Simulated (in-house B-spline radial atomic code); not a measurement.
Orbital energies and mean radii along the 35-electron series, configuration [Ar] 3d10 4s2 4p5. The effective charge is n√(-2ε), a non-relativistic measure. Computed with a radial B-spline atomic code at the basis-set limit: non-relativistic Hartree-Fock, average of the configuration, point nuclei.

For ions that NIST doesn't list, the configuration is carried over from the isoelectronic series.

This level leaves out relativity, spin-orbit splitting included, which matters for heavy ions.

```json
{"ion": "Ds75+", "Z": "110", "energy of 2p (Eh)": "-1133.07", "mean radius of 2p (bohr)": "0.047964", "energy of 2s (Eh)": "-1159.5", "mean radius of 2s (bohr)": "0.056956", "energy of 4p (Eh)": "-216.68", "mean radius of 4p (bohr)": "0.25473", "energy of 3p (Eh)": "-424.8", "mean radius of 3p (bohr)": "0.12916", "effective charge of 2p": "95.208"}
{"ion": "Rg76+", "Z": "111", "energy of 2p (Eh)": "?", "mean radius of 2p (bohr)": "?", "energy of 2s (Eh)": "?", "mean radius of 2s (bohr)": "?", "energy of 4p (Eh)": "?", "mean radius of 4p (bohr)": "?", "energy of 3p (Eh)": "?", "mean radius of 3p (bohr)": "?", "effective charge of 2p": "?"}
{"ion": "Cn77+", "Z": "112", "energy of 2p (Eh)": "-1181.03", "mean radius of 2p (bohr)": "0.047064", "energy of 2s (Eh)": "-1208", "mean radius of 2s (bohr)": "0.055898", "energy of 4p (Eh)": "-227.29", "mean radius of 4p (bohr)": "0.24917", "energy of 3p (Eh)": "-444.53", "mean radius of 3p (bohr)": "0.12654", "effective charge of 2p": "97.202"}
{"ion": "Fl79+", "Z": "114", "energy of 2p (Eh)": "-1230", "mean radius of 2p (bohr)": "0.046196", "energy of 2s (Eh)": "-1257.5", "mean radius of 2s (bohr)": "0.054878", "energy of 4p (Eh)": "-238.15", "mean radius of 4p (bohr)": "0.24385", "energy of 3p (Eh)": "-464.7", "mean radius of 3p (bohr)": "0.12403", "effective charge of 2p": "99.197"}
{"ion": "Mc80+", "Z": "115", "energy of 2p (Eh)": "-1254.85", "mean radius of 2p (bohr)": "0.045774", "energy of 2s (Eh)": "-1282.62", "mean radius of 2s (bohr)": "0.054382", "energy of 4p (Eh)": "-243.67", "mean radius of 4p (bohr)": "0.24128", "energy of 3p (Eh)": "-474.96", "mean radius of 3p (bohr)": "0.12281", "effective charge of 2p": "100.19"}
{"ion": "Lv81+", "Z": "116", "energy of 2p (Eh)": "-1279.96", "mean radius of 2p (bohr)": "0.04536", "energy of 2s (Eh)": "-1308", "mean radius of 2s (bohr)": "0.053895", "energy of 4p (Eh)": "-249.26", "mean radius of 4p (bohr)": "0.23876", "energy of 3p (Eh)": "-485.32", "mean radius of 3p (bohr)": "0.12162", "effective charge of 2p": "101.19"}
{"ion": "Ts82+", "Z": "117", "energy of 2p (Eh)": "?", "mean radius of 2p (bohr)": "?", "energy of 2s (Eh)": "?", "mean radius of 2s (bohr)": "?", "energy of 4p (Eh)": "?", "mean radius of 4p (bohr)": "?", "energy of 3p (Eh)": "?", "mean radius of 3p (bohr)": "?", "effective charge of 2p": "?"}
{"ion": "Og83+", "Z": "118", "energy of 2p (Eh)": "-1330.92", "mean radius of 2p (bohr)": "0.044553", "energy of 2s (Eh)": "-1359.5", "mean radius of 2s (bohr)": "0.052946", "energy of 4p (Eh)": "-260.62", "mean radius of 4p (bohr)": "0.23387", "energy of 3p (Eh)": "-506.38", "mean radius of 3p (bohr)": "0.1193", "effective charge of 2p": "103.19"}
```

Question: Fill in the row of Rg76+.

Answer: energy of 2p (Eh): -1156.93; mean radius of 2p (bohr): 0.04751; energy of 2s (Eh): -1183.62; mean radius of 2s (bohr): 0.056422; energy of 4p (Eh): -221.95; mean radius of 4p (bohr): 0.25192; energy of 3p (Eh): -434.61; mean radius of 3p (bohr): 0.12784; effective charge of 2p: 96.205.

Question: Fill in the row of Ts82+.

Answer: energy of 2p (Eh): -1305.32; mean radius of 2p (bohr): 0.044953; energy of 2s (Eh): -1333.62; mean radius of 2s (bohr): 0.053416; energy of 4p (Eh): -254.9; mean radius of 4p (bohr): 0.23629; energy of 3p (Eh): -495.8; mean radius of 3p (bohr): 0.12045; effective charge of 2p: 102.19.

Question: How does the screening of 2p change?

Answer: Z less the effective charge goes from 14.79 at Z = 110 to 14.81 at Z = 118.

Timing: 8 timed runs behind this needed 0.04 to 0.13 s of wall time each (median 0.07 s), on one thread (processor not recorded).
